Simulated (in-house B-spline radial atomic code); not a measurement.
A calculation on Lv (an excited or competing configuration): its settings, and results tabulated from the run. Level of theory: Dirac-Hartree-Fock, average of configuration, Fermi nucleus of rms radius 6.12259 fm; calculated with an all-electron radial atomic-structure program (B-spline basis).

Command:
```bash
python run_scf.py task.json out
```
Settings (nuclear radius in fm, mass in u):
```
Z                116
configuration    [Rn] 5f14 6d10 7s2 7p3 11d1
hamiltonian      dirac
method           hf
spin_polarised   False
nucleus          fermi
rms_radius       6.12259
atomic_mass      293.20458
speed_of_light   137.035999084
```

Output (hartree, bohr):
```
 radial grid: 93 intervals, B-splines of order 8, outer radius 245.7 bohr

 iter        energy (Eh)    residual
    1      -52195.040073    4.78e+00
    2      -52205.318985    4.06e-01
    3      -52206.001874    1.47e-01
    4      -52206.053576    6.06e-02
    5      -52206.060585    1.12e-02
    6      -52206.061174    1.30e-03
    7      -52206.061187    2.01e-04
    8      -52206.061187    4.31e-05
    9      -52206.061188    1.25e-05
   10      -52206.061188    7.14e-07

 total energy                    -52206.06119
 kinetic                           77753.5460
 electron-nucleus                -147541.2853
 electron-electron                 17581.6781

 first-order corrections (not in the total)
   Gaunt                           102.3074
   retardation                     -10.1973
   frequency dependence             -2.9716
   Uehling                         -40.7278
   Wichmann-Kroll                    2.6154
   recoil                            0.0442

 orbital      occ     eigenvalue          <r>       <r^2>       <1/r>       r_max    small
 1s1/2      2.000     -7795.6292   0.00915177 0.000123729     204.359    0.004762  2.26e-01
 2s1/2      2.000     -1622.1328     0.037476  0.00174294     55.5114     0.03222  5.62e-02
 2p1/2      2.000     -1583.7074    0.0286983  0.00109879     56.7974     0.02039  5.72e-02
 2p3/2      4.000     -1094.0402    0.0428247  0.00224435     29.9887     0.03315  4.19e-02
 3s1/2      2.000      -443.0667     0.100009   0.0116392     19.1837     0.09348  1.98e-02
 3p1/2      2.000      -423.6715    0.0920454   0.0100777     19.3807     0.08457  2.00e-02
 3p3/2      4.000      -303.7623     0.117149   0.0160347      12.297      0.1091  1.54e-02
 3d3/2      4.000      -272.9494     0.099762   0.0117097     12.1704     0.08226  1.53e-02
 3d5/2      6.000      -253.5641      0.10643   0.0131994     11.2027     0.08814  1.44e-02
 4s1/2      2.000      -131.5157     0.214848    0.052369     8.08044      0.2076  7.76e-03
 4p1/2      2.000      -121.7741     0.209948    0.050471     8.04777      0.2016  7.71e-03
 4p3/2      4.000       -86.9118     0.254515   0.0737442     5.69509      0.2455  6.05e-03
 4d3/2      4.000       -71.6486     0.245663   0.0695934     5.51887      0.2317  5.79e-03
 4d5/2      6.000       -66.2295     0.257296   0.0761099     5.17063      0.2428  5.44e-03
 5s1/2      2.000       -36.6744     0.424842    0.202071     3.70138      0.4128  2.94e-03
 5p1/2      2.000       -32.1426     0.430202    0.208141      3.6103      0.4152  2.84e-03
 5p3/2      4.000       -21.9811     0.514726    0.297307     2.72197      0.4957  2.18e-03
 4f5/2      6.000       -46.2835     0.236315   0.0642954     4.95246      0.1976  5.06e-03
 4f7/2      8.000       -44.6898      0.24169   0.0671006     4.82407      0.2023  4.92e-03
 5d3/2      4.000       -15.2708     0.540366    0.330601     2.52134      0.5095  1.93e-03
 5d5/2      6.000       -13.8405     0.564705    0.360675     2.37991      0.5318  1.79e-03
 6s1/2      2.000        -8.0930     0.852212    0.809766     1.68426      0.8083  9.40e-04
 6p1/2      2.000        -6.2998     0.899566    0.905854     1.58074      0.8417  8.47e-04
 6p3/2      4.000        -3.8848      1.11449     1.38992     1.18786       1.025  5.61e-04
 5f5/2      6.000        -5.6771      0.63492    0.465272     2.03592       0.562  1.37e-03
 5f7/2      8.000        -5.3538     0.649348    0.486573     1.98351      0.5736  1.31e-03
 6d3/2      4.000        -1.6252      1.35161     2.07592     0.96567       1.178  3.82e-04
 6d5/2      6.000        -1.4132      1.43864      2.3536    0.898031       1.245  3.33e-04
 7s1/2      2.000        -1.2511      1.96588     4.33813    0.673051       1.756  1.93e-04
 7p1/2      1.000        -0.7945      2.27109     5.82156     0.57474       1.978  1.41e-04
 7p3/2      2.000        -0.4842      3.04746     10.4998    0.412574       2.613  7.35e-05
 11d3/2     0.400        -0.0105      68.3603     5256.81    0.021527       76.36  4.57e-07
 11d5/2     0.600        -0.0105      68.4277     5264.02   0.0213446       76.39  4.52e-07
```

Cost of the run: 8.1 s on 1 thread of Arm Neoverse V2, on a shared host.

For the Dirac Hamiltonian the kinetic term is c α·p + (β - 1)c².
